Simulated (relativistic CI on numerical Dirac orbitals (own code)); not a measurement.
Radial Dirac CI calculation of Es2+.

Command:

```sh
python run_levels.py task.json out
```

Input:

```
atom Es  Z=99  charge=2  electrons=97
nucleus A=252  rms_radius_fm=5.8505
hamiltonian dirac-coulomb  breit=on  qed=on  c_scale=10
orbitals kli  potential=per-configuration
slater_scale 1
correlation none
mixing on
grid step=0.03 r_max=86.5
scf mixing=0.4 start=green max_iterations=150 tolerance=1e-06 node_fill=0.05
configurations
  [Rn] 5f11
end
```

Output:

```
SCF 1: [Rn] 5f11
 iter      energy (Ha)   residual   last orbital (Ha)
    1    -30546.940551   2.13e+00     -2.74188
    2    -30567.006237   4.41e-01     -1.78022
    3    -30567.776387   1.86e-01     -1.60134
    4    -30567.878476   1.20e-01     -1.60553
    5    -30567.899199   9.40e-03     -1.58219
    6    -30567.902734   4.68e-03     -1.59100
    7    -30567.901513   4.96e-04     -1.59325
    8    -30567.901441   4.14e-04     -1.59379
    9    -30567.901504   9.02e-05     -1.59392
   10    -30567.901482   1.79e-05     -1.59393
   11    -30567.901485   1.18e-06     -1.59391
   12    -30567.901485   4.38e-07     -1.59391
orbital energies (Ha): 5p3/2 -9.6074  5d3/2 -5.7581  5d5/2 -5.7535  6s -2.1837  6p1/2 -1.5969  6p3/2 -1.5939  5f5/2 -1.2517  5f7/2 -1.2509
configuration averages (Ha): Dirac-Coulomb, Breit, QED
  5f11                        -30567.901485    0.416796   12.637485
levels: no., configuration, term, J, E (cm-1), weight
   1 5f11                   4I*  15/2             0.0  1.00
   2 5f11                   4I*  13/2           117.6  1.00
   3 5f11                   4I*  11/2           219.0  1.00
   4 5f11                   4I*  9/2            304.3  1.00
   5 5f11                   4F*  9/2          13251.1  1.00
   6 5f11                   4S*  3/2          13323.6  1.00
   7 5f11                   4F*  7/2          13323.7  1.00
   8 5f11                   4F*  5/2          13378.7  1.00
   9 5f11                   4F*  3/2          13417.3  1.00
  10 5f11                   2H*  11/2         13689.9  1.00
  11 5f11                   2H*  9/2          13818.7  1.00
  12 5f11                   2G*  9/2          18032.4  1.00
  13 5f11                   2G*  7/2          18101.5  1.00
  14 5f11                   2K*  15/2         20291.5  1.00
lowest total energy -30554.965735 Ha
end: converged
```

Against the reference input this run has: SCF tolerance 1e-06, grid step 0.03, speed of light × 10. The reference run ends at -33867.687208 Ha with Breit and QED terms. With a changed speed of light or nuclear radius the levels are not those of the real ion, and the QED model is not rescaled.

With so few configurations and no correlation, terms lie too far apart (by 10 to 50 % or more near neutrality), their order can be wrong, and levels of other configurations are missing. Terms and fine structure of an open d or f shell near neutrality can be off by tens of per cent either way.
